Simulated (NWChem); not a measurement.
Species: C2H3BO3; SMILES B1(O)OC=CO1

```xyz
9

O     -0.0807    -2.0640     0.0000
B     -0.0296    -0.7086     0.0000
O      1.1299     0.0627     0.0000
C      0.6732     1.3739     0.0000
C     -0.6645     1.3895     0.0000
O     -1.1588     0.0961     0.0000
H      0.8053    -2.4525     0.0000
H      1.4090     2.1634     0.0000
H     -1.3782     2.1993     0.0000
```
Atoms are numbered in this order, from 1.

Level: B3LYP/6-31G* (spherical d) (NWChem), optimised geometry, unscaled harmonic frequencies. 

| frequency (cm⁻¹) | IR intensity (km/mol) |
|---|---|
| 230 | 4.0 |
| 369 | 14.0 |
| 459 | 116.4 |
| 575 | 0.1 |
| 620 | 0.1 |
| 681 | 88.8 |
| 753 | 19.9 |
| 807 | 0.4 |
| 876 | 2.5 |
| 884 | 14.6 |
| 983 | 156.1 |
| 1086 | 20.5 |
| 1123 | 50.4 |
| 1208 | 96.6 |
| 1223 | 67.2 |
| 1407 | 73.1 |
| 1526 | 495.6 |
| 1669 | 26.7 |
| 3291 | 0.6 |
| 3316 | 5.2 |
| 3801 | 81.9 |

- zero-point energy = 38.4 kcal/mol
- thermal correction to the enthalpy at 298.15 K (with zero-point energy) = 42.0 kcal/mol
- heat capacity Cv = 17.5 cal/(mol K)
- entropy at 298.15 K and 1 atm (symmetry number 1) = 71.0 cal/(mol K)
- dipole moment = 1.85 D

Rigid rotor and harmonic oscillator.
